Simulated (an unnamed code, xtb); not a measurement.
System: PO, net charge 0, doublet state. SMILES: [O][P]

Atoms: P1, O2. Bonds: P1-O2.

Optimised bond lengths (Å) and angles (degrees) at several levels: GFN-FF with xtb; GFN2-xTB with xtb; HF/def2-TZVP with the unnamed code; SVWN5/def2-TZVP with the unnamed code; PBE/def2-TZVP with the unnamed code; B3LYP-D3(BJ)/def2-TZVP with the unnamed code; MP2/def2-TZVP with the unnamed code.

| coordinate | GFN-FF | GFN2-xTB | HF/def2-TZVP | SVWN5/def2-TZVP | PBE/def2-TZVP | B3LYP-D3(BJ)/def2-TZVP | MP2/def2-TZVP |
|---|---|---|---|---|---|---|---|
| P1-O2 | 1.445 | ? | 1.441 | 1.483 | 1.497 | 1.480 | 1.493 |

Q: Fill in the missing entries.

A: 
- P1-O2, GFN2-xTB: 1.455
